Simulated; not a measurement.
Final energies of [BrSi]+ in kcal/mol relative to the state "singlet", each level at its own relaxed geometry (unnamed code in def2-TZVP; correlated levels with the program's default frozen cores; open shells unrestricted; singlets restricted at PBE, restricted at r2SCAN, restricted at B3LYP (VWN5), restricted at PBE0, restricted at CCSD(T)). A few starts can't show that the lowest structure is among them.

The multiplicity alone is fixed; the levels may sit in different spatial states of the open shells.

CCSD(T) started from a stationary point reached with PBE0/def2-TZVP, and so inherits that basin.

The structure taken as zero, at frozen-core CCSD(T)/def2-TZVP:

```xyz
2

Si     0.0375    -0.0530    -1.0541
Br    -0.0375     0.0530     1.0541
```
Charge +1, spin multiplicity 1.

| state | ends at CCSD(T) as | PBE | r2SCAN | B3LYP (VWN5) | PBE0 | CCSD(T) |
|---|---|---|---|---|---|---|
| triplet | bonds of the start (C∞v) | 78.4 | 73.9 | 80.8 | 76.9 | (withheld) |
| singlet | bonds of the start (C∞v) | 0.0 | 0.0 | 0.0 | 0.0 | 0.0 |

Task: Estimate the withheld CCSD(T) energies.

Result: 
- triplet, CCSD(T): 81.3
